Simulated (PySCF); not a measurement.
Structure revision by computed shifts

A compound C6H12OSi gives the data below (simulated from a calculation) and was assigned the structure `C=C(C)[C@@H]1[SiH2][C@H]1OC`.

¹³C{¹H} NMR (computed): δ 206.9 (CH), 52.2 (CH), 31.6 (CH2), 26.8 (CH2), 10.7 (CH2), 10.1 (CH2).

¹H NMR (400 MHz, computed): δ 9.55 (d, 1H), 4.26 (m, 1H), 4.23 (m, 1H), 2.30 (m, 1H), 1.90 (m, 1H), 1.69 (m, 1H), 1.49 (m, 1H), 1.06 (m, 1H), 1.01 (m, 1H), 0.76 (m, 1H), 0.66 (m, 1H), 0.65 (m, 1H).

Theoretical values (PySCF 2.14): GFN2-xTB geometry, GIAO PBE0/pcSseg-1 shieldings. A single conformation, relativity neglected, gas phase.

Scale: TMS for ¹H (σ = 31.72 ppm), ¹³C (σ = 186.93 ppm) (reference shieldings calculated alike).

(1) Compare with the shifts computed for the proposed structure, pairing carbons in order of shift.

(2) Which isomer fits?

Results:

(1) Atoms are numbered as in `[CH2:1]=[C:2]([CH3:3])[C@@H:4]1[SiH2:5][C@H:6]1[O:7][CH3:8]`; H(Xn) means a hydrogen on atom n.

```json
{"atom": "C2", "computed for proposal": "157.7", "given list": "206.9", "difference": "-49.2"}
{"atom": "C1", "computed for proposal": "106.7", "given list": "52.2", "difference": "+54.5"}
{"atom": "C6", "computed for proposal": "71.6", "given list": "31.6", "difference": "+40.0"}
{"atom": "C8", "computed for proposal": "60.6", "given list": "26.8", "difference": "+33.8"}
{"atom": "C3", "computed for proposal": "28.7", "given list": "10.7", "difference": "+18.0"}
{"atom": "C4", "computed for proposal": "25.3", "given list": "10.1", "difference": "+15.2"}
```

The rms difference is 38.0 ppm and the largest +54.5 ppm at C1 (terminal =CH2 carbon). The carbon types in order of shift don't match either: C, CH2, CH, CH3, CH3, CH for the proposal against CH, CH, CH2, CH2, CH2, CH2 in the data. The proposal doesn't fit.

(2) SMILES [C@@H]1(C=O)CCC[SiH2]C1.

Carbon types of the structure: 2 × CH, 4 × CH2, leaving 2 H on heteroatoms. δC 206.9: aldehyde carbonyl carbon; low-lying n→π* states of the double bond to the heteroatom give a large paramagnetic term (-269 ppm). δC 52.2: sp3 CH α to a carbonyl; α to the electron-withdrawing carbonyl group. δC 31.6, 26.8: sp3 CH2 in a ring; saturated and bonded to C and H only. δH 9.55: hydrogen on an aldehyde carbonyl carbon; the C=O anisotropy and electron withdrawal place aldehyde protons far downfield.

Other isomers checked: C=C(C)[Si@@H]1C[C@@H]1OC (rms 47.1 ppm); C1CC1OC1C[SiH2]C1 (rms 52.8 ppm).

This is the structure that produced the data.

Shifts are as computed. Against solution values, carbons near 30 ppm lie about +3 ppm off and those near 130 ppm about +5 ppm. Of 1211 compounds with measured shifts, 218 miss one by over three times the rms of a fit or turn the order of signals round; such compounds aren't used in these exercises. Multiplicities follow the n + 1 count of equivalent neighbours, as no J values were calculated; m marks all less simple cases, F and P coupling included.

Time and hardware: 4 timed runs behind this (PBE0/pcSseg-1 NMR shielding; inputs of 20 atoms) took 41 s to 2.2 min of wall time each, on one thread of Intel Xeon Platinum 8488C or Intel Xeon at 2.5 GHz. The hosts were shared, so the times are rough.
